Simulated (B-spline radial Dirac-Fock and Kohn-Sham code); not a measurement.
Ionisation of each subshell: Rn⁶⁷⁺

System: the Rn⁶⁷⁺ ion, 1s2 2s2 2p6 3s2 3p6 3d1; nuclear rms radius 5.6915 fm (A = 222).

These are calculated numbers from a radial B-spline solver; the model is ΔSCF Dirac-Fock with Breit, self-energy and vacuum polarisation, finite nucleus, configuration average. The model has no electron correlation. Energies are counted from the vacuum level.

All terms are in eV, carry their sign (relaxation lowers the binding energy) and add up to the binding energy; ⟨r⟩ is the mean radius of the orbital in the initial state.

```tsv
subshell	−ε (Koopmans)	relaxation	Breit	self-energy	vacuum polarisation	binding energy	⟨r⟩ (bohr)
1s	104484.5	-40.41	-382.67	-261.49	59.37	103859.3	0.015
2s	23437.1	-9.86	-46.30	-41.72	9.01	23348.2	0.062
2p1/2	22761.2	-13.13	-73.80	-2.63	0.82	22672.4	0.051
2p3/2	19963.6	-10.20	-40.48	-3.90	-0.26	19908.7	0.060
3s	9126.5	-1.30	-10.94	-11.06	2.34	9105.5	0.154
3p1/2	8848.1	-1.66	-17.80	-1.11	0.26	8827.8	0.144
3p3/2	8120.1	-1.26	-9.67	-1.30	-0.07	8107.8	0.158
3d	7708.9	-1.70	-5.43	0.26	-0.08	7702.0	0.139
```

For the deepest level, K (1s), the Breit terms make up -0.368 % of the binding energy, QED -0.195 % and orbital relaxation -0.039 %.

Spin-orbit splittings: 2p 2763.7 eV, 3p 719.9 eV.

Going to the tabulated ground configuration of the next ion removes an electron from M4,5 (3d), computed at 7702.0 eV. NIST lists 7800 ± 40 eV as the ionisation energy of this species (theoretical), +98.02 eV from the computed value. Where a p, d or f shell is open in either ion the computed value averages over both j values and all terms, while the table refers to the lowest levels; that difference holds spin-orbit splitting (largest in heavy or highly charged ions), term energies where several electrons share open shells, and correlation, and it can reach 10 % or more.
